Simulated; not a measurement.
Computed with an electronic-structure code on PBE0-D4/def2-TZVP structures; ΔE is electronic, products minus reactants. CCSD(T)/CBS adds triple-zeta CCSD(T) − MP2 to the extrapolated MP2 energy (def2 sets, frozen cores). Functionals use def2-TZVPP. One conformer a species, not always the lowest.

Reaction (substitution at a C–C bond): `CC1=CC(=O)OC1=O` + `N[SiH2]C=O` → `CN[SiH2]C=O` + `O=C1C=CC(=O)O1`

```csv
level,ΔE (kJ/mol)
ωB97M-V,67.3
MP2/def2-TZVPP,69.9
```

What does CCSD(T)/CBS give? (Estimate.)

Computed: +66.5 kJ/mol. The listed levels differ from it by 0.8, 3.4 kJ/mol.

Largest T1 diagnostic among the species: 0.017.

In def2-TZVPP, CCSD(T) changes the Hartree–Fock value by +3.2 kJ/mol (the triples alone add +0.5 kJ/mol) and MP2 changes it by +8.3 kJ/mol.

CCSD(T)/CBS has its own doubt, a few kJ/mol and more with outer-core shells, so smaller differences from it don't rank the levels.

Wall-clock times of runs on species here: CCSD(T)/def2-TZVPP single point (4 runs), 13 s to 3.5 min each. They ran on 2 to 4 threads of various AMD EPYC and Arm Neoverse processors, plus one NVIDIA H100 GPU for one of the runs. Shared hosts and GPUs; development build.
